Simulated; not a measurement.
Reactions of `[NH2][GeH2][NH][GeH2][NH2]`.

Computed with an electronic-structure code on PBE0-D4/def2-TZVP structures; ΔE is electronic, products minus reactants. CCSD(T)/CBS adds triple-zeta CCSD(T) − MP2 to the extrapolated MP2 energy (def2 sets, frozen cores). This one scheme is used for every species. DFT in def2-TZVPP. For Ge outer-core shells are correlated without core-valence functions, which leaves a few kJ/mol of doubt a bond. Scalar relativity is left out up to krypton. One conformer a species, not always the lowest.

```tsv
reaction	CCSD(T)/CBS(def2) (kcal/mol)
`[NH2][GeH2][NH][GeH2][NH2]` + `N[SiH](O)Cl` → `[NH2][GeH2][O][SiH](N)Cl` + `[NH2][GeH2][NH2]`	?
`[NH2][GeH2][NH][GeH2][NH2]` + `N[SiH2][Si](N)(F)F` → `[NH2][GeH2][Si](N)(F)F` + `N[SiH2][NH][GeH2][NH2]`	-15.1
`[NH2][GeH2][NH][GeH2][NH2]` + `N[SiH2]S` → `N[SiH2][S][GeH2][NH2]` + `[NH2][GeH2][NH2]`	?
`[NH2][GeH2][NH][GeH2][NH2]` → `[NH2][GeH]` + `[NH2][GeH2][NH2]`	?
`[NH2][GeH2][NH][GeH2][NH2]` + `[NH2][GeH2][OH]` → `[NH2][GeH2][O][GeH2][NH2]` + `[NH2][GeH2][NH2]`	-8.0
`[NH2][GeH2][NH][GeH2][NH2]` + `C#C` → `C#[C][GeH2][NH2]` + `[NH2][GeH2][NH2]`	1.7
`[NH2][GeH2][NH][GeH2][NH2]` + `N[SiH](N)F` → `[NH2][GeH2][NH][SiH](N)F` + `[NH2][GeH2][NH2]`	-0.4
`[NH2][GeH2][NH][GeH2][NH2]` + `N[SiH2]N` → `N[SiH2][NH][GeH2][NH2]` + `[NH2][GeH2][NH2]`	0.6
`[NH2][GeH2][NH][GeH2][NH2]` + `N[SiH](F)F` → `[NH2][GeH2][F]` + `[NH2][GeH2][NH][SiH](N)F`	4.1
```

Fill in the missing values. (Estimate.)

Computed: `[NH2][GeH2][NH][GeH2][NH2]` + `N[SiH](O)Cl` → `[NH2][GeH2][O][SiH](N)Cl` + `[NH2][GeH2][NH2]`: -8.0 kcal/mol; `[NH2][GeH2][NH][GeH2][NH2]` + `N[SiH2]S` → `N[SiH2][S][GeH2][NH2]` + `[NH2][GeH2][NH2]`: -9.6 kcal/mol; `[NH2][GeH2][NH][GeH2][NH2]` → `[NH2][GeH]` + `[NH2][GeH2][NH2]`: +26.3 kcal/mol.

Largest T1 diagnostic: 0.015, for `[NH2][GeH]`.

Wall-clock times of runs on species here (4 to 14 atoms): PBE0-D4/def2-TZVPP single point (19 runs), 0.4 to 9.5 s each on 2 threads, plus one NVIDIA H100 GPU for 8 of the runs; PBE0-D4/def2-TZVP vibrational analysis (11 runs), 6 s to 2.3 min each on 2 threads. They ran on various AMD EPYC and Arm Neoverse processors (where recorded). Some hosts and some GPUs were shared, so the times are rough. The program was a development build.
